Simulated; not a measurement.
Frontier orbitals of `N#[C][Ge]([C]#N)([C]#N)[C]#N`.

Charge 0, multiplicity 1. Correlated methods include outer-core shells of Ge, which these sets cover unevenly. Scalar relativity is left out up to krypton. All single points use the PBE0-D4/def2-TZVP geometry. Basis def2-TZVPP.

Orbital energies of one run (eV). Highest occupied ones, from the top: -9.68, -9.68, -9.68, -9.89, -9.89, -9.89, -10.20, -10.21, -10.21, -10.33, -10.33, -10.33, -14.13, -14.13. Empty: -3.53, -3.53, -3.53, -2.60, -2.60, -1.81.

Problem. Which functional gave them?
A. LC-ωPBE
B. revPBE
C. ωB97M-V
D. CAM-B3LYP

Solution. B. HOMO energies: revPBE -9.68, CAM-B3LYP -12.82, LC-ωPBE -14.33, ωB97M-V -13.72 eV.

LC-ωPBE has ω = 0.4 bohr⁻¹.

Wall time of a run on this molecule: PBE0-D4/def2-TZVP vibrational analysis, 93 s. It ran on one NVIDIA H100 GPU, with 2 threads of AMD EPYC 7R13. Shared host and GPU; development build.
